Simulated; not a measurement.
Reactions of C$_{3}$H$_{7}$GeN, SMILES `CC#[C][GeH2][NH2]`.

Isolated molecules relaxed with PBE0-D4/def2-TZVP; ΔE leaves out vibrations. CCSD(T)/CBS adds triple-zeta CCSD(T) − MP2 to the extrapolated MP2 energy (def2 sets, frozen cores). This one scheme is used for every species, atoms too. Functionals use def2-TZVPP. Open shells (•) are unrestricted, without spin–orbit coupling. Spin–orbit coupling would lower the free atoms: a little for C; clearly for Ge. Bonds to Ge are less sure, by a few kJ/mol each and by 10 to 20 or more in all where they break to atoms, as the def2 sets lack core-valence functions. Scalar relativity is left out up to krypton. One conformer a species, not always the lowest.

```tsv
reaction	r2SCAN-D4 (kJ/mol)	ωB97M-V (kJ/mol)	B2PLYP (kJ/mol)	HF/CBS(def2) (kJ/mol)	CCSD(T)/CBS(def2) (kJ/mol)
`CC#[C][GeH2][NH2]` → `[CH]1=NC[CH2][GeH2]1`	-32	-25	-10	14	-21
`CC#[C][GeH2][NH2]` + H₂ → `C#[C][GeH2][NH2]` + CH₄	-38	-43	-45	-57	-44
`CC#[C][GeH2][NH2]` + `N[Si](F)(F)[SiH3]` → `[NH2][GeH2][Si](N)(F)F` + `CC#C[SiH3]`	-27	-28	-25	-22	-24
`CC#[C][GeH2][NH2]` → `C#[C][GeH2][NH2]` + `[CH2]` (triplet)	444	463	454	317	459
`CC#[C][GeH2][NH2]` + `N=S=O` → `CN=S=O` + `C#[C][GeH2][NH2]`	41	41	39	42	38
`CC#[C][GeH2][NH2]` → `C[CH]([GeH3])C#N`	-52	-53	-49	-48	-50
`CC#[C][GeH2][NH2]` + `C=N` → `C=NC#CC` + `[NH2][GeH3]`	54	72	66	78	78
`CC#[C][GeH2][NH2]` + `OC=S` → `CC#COC=S` + `[NH2][GeH3]`	132	136	135	139	144
`CC#[C][GeH2][NH2]` → 3 C• + Ge• + 7 H• + N•	4500	4503	4467	3230	4506
`CC#[C][GeH2][NH2]` + H₂O → `CC#[C][GeH2][OH]` + NH₃	-27	-25	-27	-30	-21
```

Largest T1 diagnostic: 0.020, for `N=S=O`.

Wall times of runs on species here (2 to 12 atoms): PBE0-D4/def2-TZVPP single point (20 runs), 0.05 to 7.5 s each on 2 to 4 threads, plus one NVIDIA H100 GPU for one of the runs; PBE0-D4/def2-TZVP relaxation (20 runs), 0.15 to 80 s each on 2 to 4 threads, plus one NVIDIA H100 GPU for one of the runs. They ran on various AMD EPYC, Arm Neoverse and Intel Xeon processors (where recorded). Some hosts and some GPUs were shared, so the times are rough. The program was a development build.
